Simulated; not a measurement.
Calculated with an electronic-structure code (gas phase, PBE0-D4/def2-TZVP geometries, no zero-point term in ΔE). CCSD(T)/CBS adds triple-zeta CCSD(T) − MP2 to the extrapolated MP2 energy (def2 sets, frozen cores). DFT in def2-TZVPP. B3LYP here is the variant with VWN-RPA as its local correlation; programs differ in this. HSE06 is defined as in plane-wave codes. For Ga, Ge, Se outer-core shells are correlated without core-valence functions, which leaves a few kJ/mol of doubt a bond. Scalar relativity is left out up to krypton.

Consider the redistribution: `[Cl][GaH][GeH3]` + `C#C[Se]C` → `C[Se][GeH3]` + `C#[C][GaH][Cl]`.

`[Cl][GaH][GeH3]`:

Z-matrix (Å, degrees):
```
Ge
Ga 1 2.435
H 1 1.538 2 111.9
H 1 1.537 2 109.6 3 120.5
H 1 1.537 2 109.7 3 -120.7
Cl 2 2.159 1 114.2 3 177.9
H 2 1.564 1 132.0 3 -2.3
```

`C#C[Se]C`:

Cartesian coordinates in Å:
```
C 0.274 -2.333 0.062
C -0.348 -1.323 -0.152
Se -1.344 0.162 -0.496
C -0.017 1.492 0.019
H 0.825 -3.224 0.251
H 0.239 1.368 1.068
H 0.862 1.396 -0.613
H -0.489 2.462 -0.139
```

`C[Se][GeH3]`:

Cartesian coordinates in Å:
```
C 0.725 0.615 -1.324
Se -0.111 1.437 0.242
Ge -0.716 -0.561 1.308
H 1.572 0.001 -1.024
H 1.075 1.434 -1.950
H -0.002 0.022 -1.876
H -1.415 -0.170 2.616
H 0.538 -1.405 1.599
H -1.667 -1.373 0.410
```

`C#[C][GaH][Cl]`:

Cartesian coordinates in Å:
```
C -0.110 -1.866 -0.270
C -0.101 -0.672 -0.093
Ga -0.117 1.208 0.187
Cl 1.803 2.151 0.206
H -0.114 -2.921 -0.427
H -1.362 2.101 0.398
```

```csv
level,ΔE (kcal/mol),difference from CCSD(T)/CBS
PBE-D4,-15.1,5.1
BLYP-D4,-16.1,4.1
r2SCAN-D4,-18.0,2.2
B97M-V,-18.0,2.2
PBE0-D4,-17.1,3.1
B3LYP-D4,-17.5,2.7
r2SCANh-D4,-18.4,1.8
r2SCAN0-D4,-19.0,1.2
HSE06-D4,-17.1,3.1
BHLYP-D4,-19.9,0.3
CAM-B3LYP-D4,-18.5,1.7
ωB97X-V,-19.3,0.9
B2PLYP,-18.9,1.3
PBE,-14.9,5.3
revPBE,-15.2,5.0
BLYP,-15.7,4.5
r2SCAN,-18.0,2.2
PBE0,-17.0,3.2
B3LYP,-17.3,2.9
r2SCANh,-18.4,1.8
r2SCAN0,-19.0,1.2
HSE06,-17.0,3.2
BHLYP,-19.7,0.5
CAM-B3LYP,-18.3,1.9
LC-ωPBE,-18.5,1.7
RPA@PBE/def2-TZVPP,-19.8,0.4
HF/def2-SVP,-23.7,-3.5
MP2/def2-SVP,-21.9,-1.7
CCSD/def2-SVP,-20.9,-0.7
CCSD(T)/def2-SVP,-20.6,-0.4
HF/def2-TZVPP,-23.8,-3.6
MP2/def2-TZVPP,-20.7,-0.5
SCS-MP2/def2-TZVPP,-20.9,-0.7
CCSD/def2-TZVPP,-20.5,-0.3
HF/def2-QZVPP,-23.7,-3.5
MP2/def2-QZVPP,-20.7,-0.5
SCS-MP2/def2-QZVPP,-21.0,-0.8
HF/CBS(def2),-23.7,-3.5
MP2/CBS(def2),-20.8,-0.6
CCSD/CBS(def2),-20.6,-0.4
CCSD(T)/CBS,-20.2,0
```

Largest T1 diagnostic among the species: 0.013.

From PBE to PBE0 (25 % exact exchange), in def2-TZVPP and without D4, ΔE moves by −2.1 kcal/mol. Leaving LDA and LC-ωPBE aside and taking each functional with its dispersion term where it has one, the values spread over 4.8 kcal/mol, from BHLYP-D4 to PBE-D4. LDA lies +1.0 kcal/mol from PBE without D4.

CCSD(T)/CBS has its own doubt, a few kJ/mol and more with outer-core shells, so smaller differences from it don't rank the levels.

Wall-clock times of runs on species here (6 to 9 atoms): BLYP-D4/def2-TZVPP single point (4 runs), 0.95 to 2.4 s each; BHLYP-D4/def2-TZVPP single point (4 runs), 1.2 to 3.7 s each; B3LYP-D4/def2-TZVPP single point (4 runs), 1.9 to 5.5 s each; CCSD(T)/def2-SVP single point (4 runs), 1.4 to 6.5 s each; MP2/def2-QZVPP single point (4 runs), 8 to 25 s each; PBE0-D4/def2-TZVP vibrational analysis (4 runs), 32 s to 2.3 min each. They ran on 2 to 4 threads of Arm Neoverse V1 (where recorded). Some hosts were shared with other jobs. The program was a development build.
